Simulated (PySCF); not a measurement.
In(H)3(SH2) (H5InS), SMILES S.[InH3] (of its parts, which are bonded in the computed structure), neutral, multiplicity 1.

The structure is a stationary point at B3LYP-D3(BJ)/def2-TZVP. The def2 effective core potentials stand for the cores of In; spin–orbit coupling is left out.

These are HF/def2-TZVPD run with PySCF values and carry that method's errors.

The molecule is in vacuum.

```
Property                                                                                                        Value
---------------------------------------------------------------------------------------------  ----------------------
total energy                                                                                       -589.62921 hartree
point group                                                                                                        Cs
highest occupied level                                                                                      -10.53 eV
lowest empty level                                                                                            0.80 eV
orbital gap                                                                                                  11.34 eV
dipole moment                                                                                                  2.81 D
quadrupole, principal values (traceless, Buckingham form, about the centre of nuclear charge)  -6.36, -2.87, 9.23 D·Å
mean static polarisability                                                                       63.9 bohr³ (9.47 Å³)
polarisability, principal values                                                               61.3, 62.0, 68.4 bohr³
```
